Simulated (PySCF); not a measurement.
**Two-component Hartree-Fock for Rn (radon, neutral)**

Start: [Rn]. Calculated with PySCF 2.14 in x2c-TZVPPall-2c (11s11p9d3f, 110 functions): generalised Hartree-Fock with the X2C-1e Hamiltonian and a Gaussian nucleus; one run each with spin-orbit coupling (SO) switched off, then screened by Boettger's factors.

| spinor shell | electrons | ε, spin-free (eV) | ε, screened SO (eV) | weight of nominal j (screened SO) | rms radius, screened SO (bohr) |
| --- | --- | --- | --- | --- | --- |
| 1s1/2 | 2 | -98983.1 | -98931.1 | 1.000 | 0.0169 |
| 2s1/2 | 2 | -18191.9 | -18175.4 | 1.000 | 0.0683 |
| 2p1/2 | 2 | -15456.0 | -17460.8 | 1.000 | 0.0575 |
| 2p3/2 | 4 | -15456.0 | -14706.2 | 1.000 | 0.0663 |
| 3s1/2 | 2 | -4539.5 | -4534.0 | 1.000 | 0.174 |
| 3p1/2 | 2 | -3755.0 | -4211.1 | 1.000 | 0.166 |
| 3p3/2 | 4 | -3755.0 | -3580.1 | 1.000 | 0.183 |
| 3d3/2 | 4 | -2985.5 | -3062.1 | 1.000 | 0.160 |
| 3d5/2 | 6 | -2985.5 | -2930.3 | 1.000 | 0.165 |
| 4s1/2 | 2 | -1124.5 | -1122.6 | 1.000 | 0.379 |
| 4p1/2 | 2 | -863.45 | -979.27 | 1.000 | 0.381 |
| 4p3/2 | 4 | -863.45 | -818.50 | 1.000 | 0.416 |
| 4d3/2 | 4 | -568.78 | -586.41 | 1.000 | 0.421 |
| 4d5/2 | 6 | -568.78 | -555.63 | 1.000 | 0.431 |
| 4f5/2 | 6 | -246.87 | -249.99 | 1.000 | 0.440 |
| 5s1/2 | 2 | -229.07 | -228.58 | 1.000 | 0.821 |
| 5p1/2 | 2 | -150.20 | -174.12 | 1.000 | 0.872 |
| 5p3/2 | 4 | -150.20 | -140.72 | 1.000 | 0.951 |
| 5d3/2 | 4 | -57.011 | -59.712 | 1.000 | 1.13 |
| 5d5/2 | 6 | -57.011 | -54.844 | 1.000 | 1.17 |
| 6s1/2 | 2 | -29.164 | -29.097 | 1.000 | 2.04 |
| 6p1/2 | 2 | -11.581 | -14.610 | 1.000 | 2.41 |
| 6p3/2 | 4 | -11.581 | -10.408 | 1.000 | 2.75 |

**Question.** Where does 4f7/2 lie, and what is the 4f spin-orbit splitting (screened SO)?

**Answer.** At -242.92 eV, 7.076 eV above 4f5/2.

```csv
quantity,spin-free,screened SO
E (hartree),-23536.93234,-23589.50257
M_J,0,0
⟨J²⟩,0.000,0.000
⟨L²⟩,0.000,0.320
⟨S²⟩,0.000,0.320
```

Breit and QED terms are absent; they matter most for the inner s and p1/2 levels.

Densities and radii are taken from the X2C orbitals without a picture-change correction, which distorts them close to the nucleus.

Without spin-orbit coupling the j labels of p, d and f shells carry no meaning; the spin-free column gives the mean over the occupied spinors of each nl shell.
